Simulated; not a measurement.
The numbers below are computed, except where a source is named.
Question: Coherent X-ray form factor from a spherical all-electron density. Level of theory: non-relativistic Kohn-Sham, LDA (Slater exchange, Perdew-Wang correlation), spin-unpolarised, spherical densities, point nucleus (a radial shooting solver on a logarithmic mesh with Libxc functionals).

| sin(theta)/lambda (1/angstrom) | f0 (electrons) |
|---|---|
| 0.05 | 66.847 |
| 0.1 | 66.391 |
| 0.15 | 65.646 |
| 0.2 | 64.630 |
| 0.25 | 63.370 |
| 0.3 | 61.896 |
| 0.4 | 58.447 |
| 0.5 | 54.567 |
| 0.6 | 50.523 |
| 0.8 | 42.729 |
| 1 | 35.984 |
| 1.25 | 29.196 |
| 1.5 | 23.943 |
| 2 | 17.116 |

The species is in the configuration that NIST lists as its ground one. Which atom or ion scatters so?

Answer: The plutonium ion Pu27+, [Kr] 4d10 4f14 5s2 5p5. Extrapolating in s^2 from the first two rows gives f0(0) = 67.0, near the electron count 67; among species with that count, the fall with angle is slower the higher Z, and the table is that of Z = 94.

The calculation behind this took 0.1 s of wall time on one thread (processor not recorded).
